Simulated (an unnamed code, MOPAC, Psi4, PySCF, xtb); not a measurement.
Two geometries of SMILES C(=O)(O)C(=O)O, relaxed at B3LYP-D3(BJ)/def2-SVP with one dihedral held; other torsions can differ between them too.

Structure A

```
8

O      1.0065     0.8424    -1.1745
C      0.7391     0.2219    -0.0230
O      1.5064     0.0924     0.8909
C     -0.7106    -0.2880    -0.0099
O     -0.8131    -1.3881     0.7395
O     -1.6183     0.2499    -0.5822
H      1.9218     1.1689    -1.1179
H     -1.7506    -1.6503     0.7360
```

Structure B

```
8

O      1.0412     0.8651    -1.1856
C      0.7308     0.2398    -0.0441
O      1.4705     0.0949     0.8879
C     -0.7242    -0.2578    -0.0274
O     -1.1719    -0.5617    -1.2511
O     -1.3510    -0.3775     0.9874
H      1.9656     1.1615    -1.1069
H     -2.0858    -0.8828    -1.1496
```

Which is lower in energy at the level CCSD(T) on RHF/cc-pVTZ, frozen core // B3LYP-D3(BJ)/def2-SVP (unnamed code), and by how much?

A is lower, by 0.45 kcal/mol (dihedral O1–C2–C4–O5: 150° in A, 30° in B).

E(B) − E(A) in kcal/mol at the other levels, on the same two geometries: PBE0/def2-TZVP // B3LYP-D3(BJ)/def2-SVP (Psi4) 0.44; PBE0-D3(BJ)/def2-TZVP // B3LYP-D3(BJ)/def2-SVP (Psi4) 0.44; PBE/def2-TZVP // B3LYP-D3(BJ)/def2-SVP (Psi4) 0.29; PBE-D3(BJ)/def2-TZVP // B3LYP-D3(BJ)/def2-SVP (Psi4) 0.28; M06-2X/def2-TZVP // B3LYP-D3(BJ)/def2-SVP (Psi4) 0.41; RHF/cc-pVTZ // B3LYP-D3(BJ)/def2-SVP (unnamed code) 0.69; MP2 on RHF/cc-pVTZ, frozen core // B3LYP-D3(BJ)/def2-SVP (unnamed code) 0.45; CCSD on RHF/cc-pVTZ, frozen core // B3LYP-D3(BJ)/def2-SVP (unnamed code) 0.48; PM7, restricted, heats of formation // B3LYP-D3(BJ)/def2-SVP (MOPAC) -0.24; PM3, restricted, heats of formation // B3LYP-D3(BJ)/def2-SVP (MOPAC) 0.07; GFN1-xTB // B3LYP-D3(BJ)/def2-SVP (xtb) 0.35; restricted B3LYP/6-31G*, spherical d // B3LYP-D3(BJ)/def2-SVP (PySCF) 0.27; restricted Hartree-Fock/LANL2DZ // B3LYP-D3(BJ)/def2-SVP (PySCF) 0.19; restricted M06-2X/6-31G*, spherical d // B3LYP-D3(BJ)/def2-SVP (PySCF) 0.28; restricted LDA (SVWN5)/6-31G*, spherical d // B3LYP-D3(BJ)/def2-SVP (PySCF) 0.18.
